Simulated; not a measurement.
The numbers below are computed, except where a source is named.
Hf IV, 69 electrons, occupied as [Kr] 4d10 4f14 5s1.75 5p6 5d1.25 (fractional occupations, a model configuration).

Code: a radial shooting solver on a logarithmic mesh with Libxc functionals. Model: Dirac Kohn-Sham, OLYP, spin-unpolarised, spherical densities, finite nucleus; open shells fill j = l - 1/2 first; Fermi nuclear charge, rms radius 5.347 fm.

Energy parts (hartree):
total: -15098.8870
kinetic: 16882.1473
electron-nucleus: -37524.2622
Hartree: 5857.8312
exchange-correlation: -314.6034

Orbitals (lengths in bohr, moments of r in powers of bohr; <r^-3> diverges for s and p1/2):
| orbital | occ. | eigenvalue (hartree) | <r^-3> | small-component weight |
|---|---|---|---|---|
| 1s1/2 | 2 | -2396.109 | - | 7.33e-02 |
| 2s1/2 | 2 | -410.6372 | - | 1.65e-02 |
| 2p1/2 | 2 | -392.3405 | - | 1.66e-02 |
| 2p3/2 | 4 | -348.5522 | 14850 | 1.51e-02 |
| 3s1/2 | 2 | -94.39501 | - | 5.41e-03 |
| 3p1/2 | 2 | -86.26679 | - | 5.36e-03 |
| 3p3/2 | 4 | -76.87757 | 3321 | 4.92e-03 |
| 3d3/2 | 4 | -63.10610 | 572.2 | 4.81e-03 |
| 3d5/2 | 6 | -61.05504 | 491.2 | 4.68e-03 |
| 4s1/2 | 2 | -19.85232 | - | 1.77e-03 |
| 4p1/2 | 2 | -16.51867 | - | 1.68e-03 |
| 4p3/2 | 4 | -14.36781 | 760.6 | 1.51e-03 |
| 4d3/2 | 4 | -8.88394 | 113.8 | 1.32e-03 |
| 4d5/2 | 6 | -8.48940 | 95.66 | 1.27e-03 |
| 5s1/2 | 1.75 | -3.49537 | - | 3.77e-04 |
| 5p1/2 | 2 | -2.53948 | - | 3.07e-04 |
| 5p3/2 | 4 | -2.24204 | 103.6 | 2.66e-04 |
| 4f5/2 | 6 | -1.71196 | 16.17 | 8.52e-04 |
| 4f7/2 | 8 | -1.64704 | 15.40 | 8.32e-04 |
| 5d3/2 | 1.25 | -1.02329 | 7.857 | 1.31e-04 |
| 5d5/2 | 0 | -0.99676 | 6.499 | 1.25e-04 |
| 6s1/2 | 0 | -0.96259 | - | 6.65e-05 |
| 6p1/2 | 0 | -0.76057 | - | 5.03e-05 |
| 6p3/2 | 0 | -0.71993 | 14.71 | 4.66e-05 |

The highest occupied level is 5d3/2 at -27.845 eV. The density falls to 0.001 e/bohr^3 at r = 3.33 bohr. The electron density at the nucleus is 1.209e+06 e/bohr^3. Summed over all electrons, <r^2> = 33.89 bohr^2, which gives a Langevin (diamagnetic) susceptibility term of -26.8 x 10^-6 cm^3/mol.

Timing: the calculation behind this took 0.17 s (wall time) on one thread (processor not recorded).
